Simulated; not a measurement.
Values are calculated unless marked as measured or tabulated.
Isoelectronic series with 51 electrons, all held in the configuration [Kr] 4d10 5s2 5p3, which need not be the ground one along the series. Level of theory: scalar-relativistic Kohn-Sham, SCAN, spin-polarised, spherical densities, finite nucleus; open shells are filled with parallel spins first; meta-GGA in the generalised Kohn-Sham scheme; Fermi nuclear charge, rms radius of each element as measured or else 0.836 A^(1/3) + 0.57 fm (a radial shooting solver on a logarithmic mesh with Libxc functionals). Total energies (hartree) and orbital eigenvalues (hartree):

ion    E (hartree)      5p up    5s down      5s up    4d down
Bi32+  -20949.9006  -35.17199  -38.34159  -38.78007  -57.38155
Pa40+  -26181.7720  -51.11885  -55.93262  -56.44434  -81.97212
Es48+  -32195.5088  -70.03128  -77.24449  -77.82609  -110.7643
Bh56+  -39107.0474  -92.01019  -102.7447  -103.3978  -143.8005
Mc64+  -47083.3925  -117.1781  -133.1117  -133.8457  -181.1325

Run times: 5 timed runs behind this took 0.44 to 1.8 s of wall time each (median 0.48 s), on one thread (processor not recorded).
